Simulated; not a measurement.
System: sum formula GeH4Te4, net charge 0, singlet state. 
Coordinates optimised at B3LYP-D3(BJ)/def2-TZVP:
SMILES: [TeH][Ge]([TeH])([TeH])[TeH]
```xyz
9

Te     0.2770     2.0565    -1.6251
Ge    -0.0251     0.0315    -0.0413
Te    -1.7917     0.4375     1.8049
Te    -0.6988    -2.1775    -1.2153
Te     2.2576    -0.3728     1.1082
H     -1.2615     1.8766    -2.2341
H     -1.2523     1.9891     2.0724
H     -2.0144    -1.4571    -1.9383
H      3.0408    -0.4881    -0.3572
```
Charge 0, spin multiplicity 1.

Basis-set convergence of Hartree-Fock and CCSD(T) correlation energies (hartree) with the program. Cores are frozen in the correlated levels unless marked. No spin-orbit coupling. Frozen are the shells of the preceding noble gas and the d and f shells that filled before the atom's block. Past Kr the def2 sets carry scalar-relativistic core potentials.

| basis | functions | E(HF) | E(corr, CCSD(T)) |
|---|---|---|---|
| def2-SVP | 156 | -3145.49013 | -0.57442 |
| def2-TZVPP | 304 | -3145.80200 | -0.75623 |
| def2-QZVPP | 537 | -3145.85050 | -0.82346 |

Extrapolating the two largest sets (X = 3 and 4) as X^-3: E(corr) = (64·(-0.82346) - 27·(-0.75623))/37 = -0.8725 Eh, an estimate of the basis-set limit. The largest set recovers 94.4 % of it, the smallest 65.8 %.
